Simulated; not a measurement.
Results of a calculation; reference values are marked as such.
Cf2+, configuration [Rn] 5f10. Code: a radial shooting solver on a logarithmic mesh with Libxc functionals. Model: scalar-relativistic Kohn-Sham, PBE, spin-unpolarised, spherical densities, finite nucleus; Fermi nuclear charge, rms radius 5.84 fm (estimated from 0.836 A^(1/3) + 0.57 fm).

Normalised radial functions P(r) = r R(r), r in bohr:

| r | 6s | 6p |
|---|---|---|
| 0.001424 | 0.1007 | 0.0048 |
| 0.001915 | 0.1161 | 0.0077 |
| 0.002575 | 0.1303 | 0.0121 |
| 0.003434 | 0.1406 | 0.0188 |
| 0.004617 | 0.1437 | 0.0292 |
| 0.006207 | 0.1338 | 0.0445 |
| 0.008279 | 0.1056 | 0.0655 |
| 0.01113 | 0.0522 | 0.0940 |
| 0.01496 | -0.0266 | 0.1273 |
| 0.01996 | -0.1168 | 0.1577 |
| 0.02683 | -0.1938 | 0.1715 |
| 0.03608 | -0.2054 | 0.1441 |
| 0.04812 | -0.1086 | 0.0573 |
| 0.06469 | 0.0931 | -0.0863 |
| 0.08698 | 0.2761 | -0.2150 |
| 0.116 | 0.2425 | -0.2067 |
| 0.156 | -0.0782 | 0.0065 |
| 0.2097 | -0.3933 | 0.2766 |
| 0.2797 | -0.2505 | 0.2790 |
| 0.376 | 0.3182 | -0.0992 |
| 0.5056 | 0.5805 | -0.4625 |
| 0.6743 | 0.0597 | -0.3040 |
| 0.9066 | -0.7612 | 0.3212 |
| 1.219 | -1.0605 | 0.8377 |
| 1.626 | -0.7725 | 0.8856 |
| 2.186 | -0.3385 | 0.5882 |
| 2.939 | -0.0877 | 0.2562 |
| 3.919 | -0.0129 | 0.0726 |
| 5.269 | -0.0008 | 0.0108 |

6s: eigenvalue -70.455 eV, 5 radial nodes at r = 0.0137, 0.0571, 0.147, 0.322, 0.689 bohr, <r> = 1.30 bohr, 90 % of the charge inside 1.85 bohr. 6p: eigenvalue -38.457 eV, 4 radial nodes at r = 0.0546, 0.155, 0.353, 0.788 bohr, <r> = 1.65 bohr, 90 % of the charge inside 2.38 bohr.

Run time: the run behind this took 0.2 s (wall time) on one thread (processor not recorded).
